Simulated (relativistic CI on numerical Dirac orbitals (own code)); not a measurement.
Slater and spin-orbit integrals, At⁷⁷⁺

Method of calculation: Dirac-Coulomb-Breit CI, separate exchange-only KLI orbitals for each configuration, model QED (radiative potential, 1s self-energy scaled to tabulated hydrogen-like ionisation energies), unscaled Slater integrals (own radial code, finite nucleus).

Slater integrals F^k, G^k are unscaled and averaged over j, outside the closed core 1s2; ζ comes from projecting the Hamiltonian with its Breit term on Σ l·s of the shell.

- 2s2 2p4: F^2(2p,2p) = 1.6437e+06, ζ(2p) = 1.4495e+07 cm⁻¹; <r>(2p) = 0.05641, <r^2>(2p) = 0.00391 (bohr units).
- 2s 2p5: G^1(2s,2p) = 1.8083e+06, ζ(2p) = 1.4474e+07 cm⁻¹; <r>(2s) = 0.06216, <r^2>(2s) = 0.004628, <r>(2p) = 0.05646, <r^2>(2p) = 0.003916 (bohr units).
- 2s2 2p3 3s: F^2(2p,2p) = 1.6515e+06, ζ(2p) = 1.464e+07, G^1(2p,3s) = 183580 cm⁻¹; <r>(2p) = 0.05616, <r^2>(2p) = 0.003875, <r>(3s) = 0.1483, <r^2>(3s) = 0.02525 (bohr units).

Averages of the first 10 configurations, taken without configuration mixing, which lowers the lowest level and can move excited configurations by several eV; other configurations of the list can lie among them:

```csv
Configuration,Parity,States,Average energy above the lowest level (eV)
2s2 2p4,even,15,1807.5
2s 2p5,odd,12,4136.7
2p6,even,1,6540.4
2s2 2p3 3s,odd,40,14120.5
2p5 3s,odd,12,18775.5
2s2 2p3 3p,even,120,14795.3
2p5 3p,even,36,19434.8
2s2 2p3 3d,odd,200,15311.0
2p5 3d,odd,60,19950.9
2s 2p4 3s,even,60,16410.5
```

The calculation behind this took 0.98 s of wall time on one thread (processor not recorded).
